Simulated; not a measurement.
# Relative stability

Two relaxed structures of C2H2AlO, doublet (PBE0-D4/def2-TZVP; forces vanish, vibrations not checked).

A:

C1  (1.876, -0.188, 0.506)
C2  (0.751, 0.048, 0.156)
O3  (-0.438, 0.322, -0.223)
Al4  (-2.001, -0.406, -0.311)
H5  (2.873, -0.389, 0.812)
H6  (-3.061, 0.613, -0.940)
(Å)

B:

```
6
angstrom
C 1.0714 -0.8068 0.4548
C 0.0651 0.0890 0.1914
O 0.1989 1.4084 0.0207
Al -0.5742 -1.6774 0.3579
H 2.1303 -0.5837 0.5654
H -0.6677 1.7891 -0.1503
```

Program: an electronic-structure code. Basis: def2-TZVPP. Cores are frozen in the correlated methods; orbitals are unrestricted. B3LYP uses VWN-RPA correlation.

**Question.** Which structure is lower at CCSD(T), and by how much? (To be estimated.)

**Answer.** Computed: A, by 52.5 kJ/mol (electronic energy, against the other). By their contacts, A is C₂H₂AlO ([CH][C][O][AlH]) and B is C₂H₂AlO ([OH][C]1[CH][Al]1).

All methods give the same order:

| method | E(B) − E(A) (kJ/mol) |
| --- | --- |
| PBE-D4 | 30.3 |
| r2SCAN-D4 | 37.4 |
| PBE0-D4 | 34.0 |
| B3LYP-D4 | 63.3 |
| wB97M-V | 48.8 |
| HF | 96.5 |
| MP2 | 58.1 |
| CCSD | 61.6 |
| CCSD(T) | 52.5 |

The T1 diagnostic stays at or below 0.021. ⟨S²⟩ of the unrestricted Hartree–Fock references: 0.76 (a pure state has 0.75).

Labels in which every atom is bracketed show which atoms are joined, not bond orders.

For scale, one of the runs: CCSD(T)/def2-TZVPP, 163 basis functions, launched by `dft run in.yaml --threads 2 --pin off --events-out ev --progress --plain --max-ram 4352MiB`. The run took 65 s on 2 CPU threads of an Intel Xeon Platinum 8375C (shared host), with 3 GiB of host memory at its peak.
